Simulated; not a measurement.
Nudged elastic band run: C2H11OPSi2

The input (input.yaml):

```yaml
crystal:
  periodic: [false, false, false]
  atoms:
    - { symbol: O, position_ang: [-2.094948, 0.511659, 0.799082] }
    - { symbol: C, position_ang: [-1.722426, -0.59048, -0.054272] }
    - { symbol: Si, position_ang: [0.171123, -0.870119, 0.03334] }
    - { symbol: P, position_ang: [0.771537, -2.650704, -1.277786] }
    - { symbol: C, position_ang: [1.103311, 0.675732, -0.532136] }
    - { symbol: Si, position_ang: [0.564467, 2.308766, 0.283848] }
    - { symbol: H, position_ang: [-1.853426, 0.261695, 1.714603] }
    - { symbol: H, position_ang: [-2.300989, -1.508307, 0.182839] }
    - { symbol: H, position_ang: [-2.0178, -0.287546, -1.074036] }
    - { symbol: H, position_ang: [0.487238, -1.100609, 1.492609] }
    - { symbol: H, position_ang: [2.090872, -2.749693, -0.715343] }
    - { symbol: H, position_ang: [0.24045, -3.646372, -0.387721] }
    - { symbol: H, position_ang: [2.177733, 0.528309, -0.316316] }
    - { symbol: H, position_ang: [1.012465, 0.78375, -1.628908] }
    - { symbol: H, position_ang: [-0.673199, 2.866657, -0.344573] }
    - { symbol: H, position_ang: [1.663318, 3.32313, 0.102789] }
    - { symbol: H, position_ang: [0.361275, 2.143833, 1.76208] }
basis:
  gaussian: { orbitals: "6-31G*" }
hamiltonian:
  xc: pbe
neb:
  order_check: false
  images: 9
  f_tol: 0.03
  max_iterations: 38
  final_atoms:
    - { symbol: O, position_ang: [-2.21042126, 0.6143868, 0.94840298] }
    - { symbol: C, position_ang: [-1.67095085, -0.43941236, 0.10537419] }
    - { symbol: Si, position_ang: [0.16474307, -0.62702134, 0.74839034] }
    - { symbol: P, position_ang: [0.81157808, -2.52794716, -0.52339034] }
    - { symbol: C, position_ang: [1.08222913, 0.74990641, -0.26792249] }
    - { symbol: Si, position_ang: [0.519228, 2.48531691, 0.26959401] }
    - { symbol: H, position_ang: [-2.10989723, 0.30835519, 1.87606478] }
    - { symbol: H, position_ang: [-2.29112348, -1.35958066, 0.16363746] }
    - { symbol: H, position_ang: [-1.75641026, -0.04689052, -0.92226148] }
    - { symbol: H, position_ang: [0.80299775, -2.92139499, -1.91751531] }
    - { symbol: H, position_ang: [2.16875149, -2.86714057, -0.26026468] }
    - { symbol: H, position_ang: [0.20043191, -3.70152023, 0.00075676] }
    - { symbol: H, position_ang: [2.1666912, 0.69054839, -0.06083422] }
    - { symbol: H, position_ang: [0.94207914, 0.6808794, -1.36237681] }
    - { symbol: H, position_ang: [-0.76235194, 2.88527411, -0.39215308] }
    - { symbol: H, position_ang: [1.56357472, 3.49862351, -0.12510086] }
    - { symbol: H, position_ang: [0.35985154, 2.5773181, 1.75969774] }
  initial_path:
    images:
      - { positions_ang: [[-2.094948, 0.511659, 0.799082], [-1.722426, -0.59048, -0.054272], [0.171123, -0.870119, 0.03334], [0.771537, -2.650704, -1.277786], [1.103311, 0.675732, -0.532136], [0.564467, 2.308766, 0.283848], [-1.853426, 0.261695, 1.714603], [-2.300989, -1.508307, 0.182839], [-2.0178, -0.287546, -1.074036], [0.487238, -1.100609, 1.492609], [2.090872, -2.749693, -0.715343], [0.24045, -3.646372, -0.387721], [2.177733, 0.528309, -0.316316], [1.012465, 0.78375, -1.628908], [-0.673199, 2.866657, -0.344573], [1.663318, 3.32313, 0.102789], [0.361275, 2.143833, 1.76208]] }
      - { positions_ang: [[-2.16610268, 0.49363326, 0.76852434], [-1.73715804, -0.57494228, -0.07215746], [0.14142222, -0.82813164, 0.05088588], [0.77954181, -2.63026684, -1.19275528], [1.09583851, 0.68155074, -0.54363358], [0.59137805, 2.29920929, 0.30423164], [-1.98343614, 0.24019241, 1.6831252], [-2.28835321, -1.49820326, 0.15424603], [-2.00830147, -0.27976749, -1.08990883], [0.67361448, -1.1928797, 1.2668695], [2.07330138, -2.72400247, -0.61755506], [0.22154297, -3.60725967, -0.29632636], [2.15870062, 0.52348069, -0.35687899], [0.97243549, 0.80152901, -1.62668671], [-0.67077436, 2.84272615, -0.25457499], [1.66378523, 3.32631159, 0.08350918], [0.46356614, 2.12652121, 1.77918448]] }
      - { positions_ang: [[-2.23725735, 0.47560751, 0.73796668], [-1.75189009, -0.55940456, -0.09004291], [0.11172144, -0.78614428, 0.06843176], [0.78754661, -2.60982968, -1.10772456], [1.08836602, 0.68736948, -0.55513116], [0.6182891, 2.28965258, 0.32461528], [-2.11344628, 0.21868982, 1.6516474], [-2.27571742, -1.48809951, 0.12565306], [-1.99880294, -0.27198899, -1.10578166], [0.85999096, -1.28515041, 1.04112999], [2.05573076, -2.69831194, -0.51976712], [0.20263595, -3.56814734, -0.20493171], [2.13966823, 0.51865238, -0.39744198], [0.93240597, 0.81930802, -1.62446542], [-0.66834971, 2.8187953, -0.16457697], [1.66425246, 3.32949318, 0.06422935], [0.56585728, 2.10920943, 1.79628896]] }
      - { positions_ang: [[-2.30841203, 0.45758177, 0.70740902], [-1.76662213, -0.54386684, -0.10792837], [0.08202066, -0.74415692, 0.08597765], [0.79555142, -2.58939253, -1.02269385], [1.08089354, 0.69318822, -0.56662874], [0.64520015, 2.28009587, 0.34499893], [-2.24345643, 0.19718723, 1.6201696], [-2.26308163, -1.47799577, 0.09706009], [-1.98930441, -0.26421048, -1.12165448], [1.04636745, -1.37742111, 0.81539049], [2.03816013, -2.67262142, -0.42197919], [0.18372892, -3.52903501, -0.11353707], [2.12063585, 0.51382408, -0.43800497], [0.89237646, 0.83708703, -1.62224414], [-0.66592507, 2.79486444, -0.07457896], [1.66471969, 3.33267477, 0.04494953], [0.66814842, 2.09189764, 1.81339345]] }
      - { positions_ang: [[-2.3795667, 0.43955603, 0.67685136], [-1.78135417, -0.52832912, -0.12581383], [0.05231988, -0.70216955, 0.10352353], [0.80355623, -2.56895537, -0.93766313], [1.07342105, 0.69900696, -0.57812632], [0.67211119, 2.27053916, 0.36538257], [-2.37346657, 0.17568465, 1.5886918], [-2.25044584, -1.46789202, 0.06846712], [-1.97980588, -0.25643197, -1.13752731], [1.23274393, -1.46969181, 0.58965099], [2.02058951, -2.64693089, -0.32419125], [0.1648219, -3.48992267, -0.02214242], [2.10160347, 0.50899577, -0.47856796], [0.85234695, 0.85486604, -1.62002285], [-0.66350043, 2.77093359, 0.01541906], [1.66518691, 3.33585636, 0.02566971], [0.77043956, 2.07458586, 1.83049793]] }
      - { positions_ang: [[-2.45072138, 0.42153029, 0.6462937], [-1.79608621, -0.5127914, -0.14369929], [0.0226191, -0.66018219, 0.12106941], [0.81156104, -2.54851821, -0.85263241], [1.06594856, 0.70482571, -0.58962389], [0.69902224, 2.26098245, 0.38576621], [-2.50347671, 0.15418206, 1.557214], [-2.23781005, -1.45778828, 0.03987415], [-1.97030735, -0.24865347, -1.15340014], [1.41912041, -1.56196252, 0.36391148], [2.00301889, -2.62124036, -0.22640331], [0.14591487, -3.45081034, 0.06925222], [2.08257108, 0.50416746, -0.51913095], [0.81231744, 0.87264505, -1.61780156], [-0.66107578, 2.74700274, 0.10541707], [1.66565414, 3.33903795, 0.00638988], [0.87273071, 2.05727407, 1.84760241]] }
      - { positions_ang: [[-2.40266135, 0.46010159, 0.70671556], [-1.77105914, -0.49811559, -0.09388459], [0.0510439, -0.65355002, 0.2465336], [0.81156444, -2.544404, -0.786784], [1.06920467, 0.71384185, -0.52528361], [0.66306339, 2.30584934, 0.36253177], [-2.42476082, 0.18501668, 1.62098416], [-2.24847273, -1.43814676, 0.06462681], [-1.92752793, -0.20830088, -1.10717241], [1.29589588, -1.83384901, -0.09237387], [2.03616541, -2.6704204, -0.23317558], [0.15681828, -3.50095232, 0.05555313], [2.09939511, 0.54144365, -0.4274716], [0.83826978, 0.83429192, -1.56671661], [-0.68133101, 2.77465701, 0.00590304], [1.64523826, 3.37095506, -0.01990827], [0.77015487, 2.16128288, 1.83002148]] }
      - { positions_ang: [[-2.35460133, 0.49867289, 0.76713741], [-1.74603207, -0.48343979, -0.0440699], [0.07946869, -0.64691785, 0.37199778], [0.81156785, -2.54028979, -0.72093558], [1.07246079, 0.72285799, -0.46094333], [0.62710454, 2.35071623, 0.33929733], [-2.34604492, 0.21585131, 1.68475431], [-2.25913542, -1.41850523, 0.08937947], [-1.88474851, -0.16794829, -1.06094468], [1.17267135, -2.10573551, -0.54865923], [2.06931193, -2.71960044, -0.23994786], [0.16772169, -3.5510943, 0.04185404], [2.11621913, 0.57871983, -0.33581226], [0.86422212, 0.79593879, -1.51563166], [-0.70158625, 2.80231129, -0.09361099], [1.62482237, 3.40287217, -0.04620641], [0.66757904, 2.26529169, 1.81244054]] }
      - { positions_ang: [[-2.30654131, 0.5372442, 0.82755927], [-1.72100499, -0.46876398, 0.0057448], [0.10789348, -0.64028568, 0.49746197], [0.81157126, -2.53617558, -0.65508717], [1.0757169, 0.73187413, -0.39660305], [0.5911457, 2.39558312, 0.31606289], [-2.26732903, 0.24668594, 1.74852447], [-2.26979811, -1.39886371, 0.11413213], [-1.8419691, -0.1275957, -1.01471694], [1.04944682, -2.377622, -1.00494459], [2.10245845, -2.76878048, -0.24672013], [0.17862509, -3.60123627, 0.02815495], [2.13304315, 0.61599602, -0.24415291], [0.89017446, 0.75758566, -1.46454671], [-0.72184148, 2.82996556, -0.19312502], [1.60440649, 3.43478928, -0.07250456], [0.56500321, 2.36930049, 1.79485961]] }
      - { positions_ang: [[-2.25848128, 0.5758155, 0.88798113], [-1.69597792, -0.45408817, 0.0555595], [0.13631828, -0.63365351, 0.62292615], [0.81157467, -2.53206137, -0.58923876], [1.07897301, 0.74089027, -0.33226277], [0.55518685, 2.44045002, 0.29282845], [-2.18861313, 0.27752057, 1.81229463], [-2.2804608, -1.37922218, 0.1388848], [-1.79918968, -0.08724311, -0.96848921], [0.92622228, -2.6495085, -1.46122995], [2.13560497, -2.81796052, -0.2534924], [0.1895285, -3.65137825, 0.01445585], [2.14986717, 0.6532722, -0.15249357], [0.9161268, 0.71923253, -1.41346176], [-0.74209671, 2.85761984, -0.29263905], [1.58399061, 3.46670639, -0.09880271], [0.46242737, 2.4733093, 1.77727867]] }
      - { positions_ang: [[-2.21042126, 0.6143868, 0.94840298], [-1.67095085, -0.43941236, 0.10537419], [0.16474307, -0.62702134, 0.74839034], [0.81157808, -2.52794716, -0.52339034], [1.08222913, 0.74990641, -0.26792249], [0.519228, 2.48531691, 0.26959401], [-2.10989723, 0.30835519, 1.87606478], [-2.29112348, -1.35958066, 0.16363746], [-1.75641026, -0.04689052, -0.92226148], [0.80299775, -2.92139499, -1.91751531], [2.16875149, -2.86714057, -0.26026468], [0.20043191, -3.70152023, 0.00075676], [2.1666912, 0.69054839, -0.06083422], [0.94207914, 0.6808794, -1.36237681], [-0.76235194, 2.88527411, -0.39215308], [1.56357472, 3.49862351, -0.12510086], [0.35985154, 2.5773181, 1.75969774]] }
```

Run as:

```bash
$ dft run input.yaml --threads 2 --pin off --max-ram 3072MiB --backend cpu --events-out ev --progress --plain --runs-dir out
```

Output, in part (warnings, iteration lines):

```
NEB end point (image 0): max|allowed force component| = 1.682e-2 eV/Å (the criterion of neb.relax_end_points is 1.000e-2)
NEB end point (image 10): max|allowed force component| = 1.307e-2 eV/Å (the criterion of neb.relax_end_points is 1.000e-2)
NEB iter   1: max|band force component| = 2.959e2 eV/Å  barrier→ = 84.5340 eV  barrier← = 82.7906 eV  Δτ_max = 0.2000 Å  (384 SCF iters)
NEB iter   2: max|band force component| = 9.042e1 eV/Å  barrier→ = 33.4925 eV  barrier← = 31.7491 eV  Δτ_max = 0.2000 Å  (304 SCF iters)
NEB iter   3: max|band force component| = 5.523e1 eV/Å  barrier→ = 20.1248 eV  barrier← = 18.3814 eV  Δτ_max = 0.2000 Å  (289 SCF iters)
NEB iter   4: max|band force component| = 2.726e1 eV/Å  barrier→ = 9.9005 eV  barrier← = 8.1571 eV  Δτ_max = 0.2000 Å  (281 SCF iters)
NEB iter   5: max|band force component| = 1.349e1 eV/Å  barrier→ = 5.5571 eV  barrier← = 3.8138 eV  Δτ_max = 0.2000 Å  (280 SCF iters)
NEB iter   6: max|band force component| = 6.443e0 eV/Å  barrier→ = 3.6525 eV  barrier← = 1.9091 eV  Δτ_max = 0.2000 Å  (277 SCF iters)
NEB iter   7: max|band force component| = 2.553e0 eV/Å  barrier→ = 3.0752 eV  barrier← = 1.3318 eV  Δτ_max = 0.2000 Å  (284 SCF iters)
NEB iter   8: max|band force component| = 1.933e0 eV/Å  barrier→ = 3.0496 eV  barrier← = 1.3062 eV  Δτ_max = 0.1019 Å  (273 SCF iters)
NEB iter   9: max|band force component| = 1.325e0 eV/Å  barrier→ = 2.7408 eV  barrier← = 0.9974 eV  Δτ_max = 0.1009 Å  (269 SCF iters)
NEB iter  10: max|band force component| = 7.849e-1 eV/Å  barrier→ = 2.6097 eV  barrier← = 0.8664 eV  Δτ_max = 0.1008 Å  (272 SCF iters)
NEB iter  11: max|band force component| = 5.368e-1 eV/Å  barrier→ = 2.6116 eV  barrier← = 0.8682 eV  Δτ_max = 0.1001 Å  (269 SCF iters)
NEB iter  12: max|band force component| = 5.299e-1 eV/Å  barrier→ = 2.5770 eV  barrier← = 0.8336 eV  CI = image 7  Δτ_max = 0.1009 Å  (267 SCF iters)
NEB iter  13: max|band force component| = 5.599e-1 eV/Å  barrier→ = 2.5342 eV  barrier← = 0.7908 eV  CI = image 7  Δτ_max = 0.1006 Å  (270 SCF iters)
NEB iter  14: max|band force component| = 6.026e-1 eV/Å  barrier→ = 2.5130 eV  barrier← = 0.7696 eV  CI = image 7  Δτ_max = 0.0507 Å  (267 SCF iters)
NEB iter  15: max|band force component| = 4.688e-1 eV/Å  barrier→ = 2.5068 eV  barrier← = 0.7634 eV  CI = image 7  Δτ_max = 0.1010 Å  (269 SCF iters)
NEB iter  16: max|band force component| = 4.551e-1 eV/Å  barrier→ = 2.5013 eV  barrier← = 0.7579 eV  CI = image 7  Δτ_max = 0.1005 Å  (269 SCF iters)
NEB iter  17: max|band force component| = 3.802e-1 eV/Å  barrier→ = 2.5025 eV  barrier← = 0.7592 eV  CI = image 7  Δτ_max = 0.0998 Å  (269 SCF iters)
NEB iter  18: max|band force component| = 3.337e-1 eV/Å  barrier→ = 2.5061 eV  barrier← = 0.7627 eV  CI = image 7  Δτ_max = 0.0997 Å  (270 SCF iters)
NEB iter  19: max|band force component| = 5.235e-1 eV/Å  barrier→ = 2.6360 eV  barrier← = 0.8926 eV  CI = image 2  Δτ_max = 0.0504 Å  (273 SCF iters)
NEB iter  20: max|band force component| = 4.792e-1 eV/Å  barrier→ = 2.5998 eV  barrier← = 0.8564 eV  CI = image 2  Δτ_max = 0.1004 Å  (267 SCF iters)
NEB iter  21: max|band force component| = 4.784e-1 eV/Å  barrier→ = 2.5265 eV  barrier← = 0.7831 eV  CI = image 2  Δτ_max = 0.2000 Å  (271 SCF iters)
NEB iter  22: max|band force component| = 3.001e0 eV/Å  barrier→ = 2.4465 eV  barrier← = 0.7031 eV  CI = image 8  Δτ_max = 0.2000 Å  (274 SCF iters)
NEB iter  23: max|band force component| = 5.407e-1 eV/Å  barrier→ = 2.5154 eV  barrier← = 0.7720 eV  CI = image 2  Δτ_max = 0.1993 Å  (270 SCF iters)
NEB iter  24: max|band force component| = 7.331e-1 eV/Å  barrier→ = 2.4464 eV  barrier← = 0.7030 eV  CI = image 2  Δτ_max = 0.2000 Å  (282 SCF iters)
NEB iter  25: max|band force component| = 2.084e0 eV/Å  barrier→ = 2.4401 eV  barrier← = 0.6967 eV  CI = image 8  Δτ_max = 0.1993 Å  (282 SCF iters)
NEB iter  26: max|band force component| = 2.148e0 eV/Å  barrier→ = 2.5886 eV  barrier← = 0.8452 eV  CI = image 8  Δτ_max = 0.2000 Å  (267 SCF iters)
NEB iter  27: max|band force component| = 2.094e0 eV/Å  barrier→ = 2.6524 eV  barrier← = 0.9090 eV  CI = image 8  Δτ_max = 0.2000 Å  (267 SCF iters)
NEB iter  28: max|band force component| = 1.260e0 eV/Å  barrier→ = 3.0530 eV  barrier← = 1.3096 eV  CI = image 8  Δτ_max = 0.2000 Å  (274 SCF iters)
NEB iter  29: max|band force component| = 1.076e0 eV/Å  barrier→ = 3.0829 eV  barrier← = 1.3395 eV  CI = image 8  Δτ_max = 0.2000 Å  (267 SCF iters)
NEB iter  30: max|band force component| = 9.579e-1 eV/Å  barrier→ = 3.2535 eV  barrier← = 1.5101 eV  CI = image 8  Δτ_max = 0.2000 Å  (263 SCF iters)
NEB iter  31: max|band force component| = 4.845e-1 eV/Å  barrier→ = 3.5132 eV  barrier← = 1.7699 eV  CI = image 8  Δτ_max = 0.2000 Å  (282 SCF iters)
NEB iter  32: max|band force component| = 3.519e-1 eV/Å  barrier→ = 3.4452 eV  barrier← = 1.7018 eV  CI = image 8  Δτ_max = 0.2000 Å  (275 SCF iters)
NEB iter  33: max|band force component| = 3.482e-1 eV/Å  barrier→ = 3.4032 eV  barrier← = 1.6598 eV  CI = image 8  Δτ_max = 0.2000 Å  (273 SCF iters)
NEB iter  34: max|band force component| = 2.552e-1 eV/Å  barrier→ = 3.3534 eV  barrier← = 1.6100 eV  CI = image 8  Δτ_max = 0.0920 Å  (269 SCF iters)
NEB iter  35: max|band force component| = 2.011e-1 eV/Å  barrier→ = 3.3276 eV  barrier← = 1.5842 eV  CI = image 8  Δτ_max = 0.0461 Å  (277 SCF iters)
NEB iter  36: max|band force component| = 1.790e-1 eV/Å  barrier→ = 3.3196 eV  barrier← = 1.5762 eV  CI = image 8  Δτ_max = 0.0917 Å  (276 SCF iters)
NEB iter  37: max|band force component| = 1.596e-1 eV/Å  barrier→ = 3.3035 eV  barrier← = 1.5601 eV  CI = image 8  Δτ_max = 0.0460 Å  (272 SCF iters)
NEB iter  38: max|band force component| = 8.913e-2 eV/Å  barrier→ = 3.2978 eV  barrier← = 1.5544 eV  CI = image 8  Δτ_max = 0.0919 Å  (270 SCF iters)
Error: NEB band did not converge after 38 iterations: max|band force component| = 8.91e-2 eV/Å (threshold 3.0e-2); raise `neb.max_iterations` in a new run, which can start from the last band evaluated (`neb.initial_path`, with `crystal.atoms` and `neb.final_atoms` set to its first and last images), …
```

The run ended unconverged. The band didn't meet its force threshold, so its energies are provisional: the largest band force was still 0.09 eV/Å, and over the last iterations the top moved between 3.30 and 3.32 eV. The orbitals stay closed-shell, which can raise the energy where a bond breaks towards radicals; this wasn't checked here.

Final band (atoms are numbered from 1 in the order of the input):

```
image  path coordinate (Å)  energy (kcal/mol)  Si3–H10 (Å)  P4–H10 (Å)
    0                 0.00                0.0         1.51        3.19
    1                 1.22                7.4         1.48        2.84
    2                 2.45               55.0         1.68        1.66
    3                 3.67               50.7         2.18        1.47
    4                 4.89               49.7         2.50        1.45
    5                 6.12               50.1         2.89        1.44
    6                 7.34               49.8         3.41        1.44
    7                 8.56               49.8         3.33        1.44
    8                 9.79               76.0         2.92        1.40
    9                10.58               41.5         3.35        1.44
   10                11.37               40.2         3.57        1.45
```

The run took 34 min on 2 threads of Arm Neoverse N1, on a shared host, peak memory 0.21 GiB.
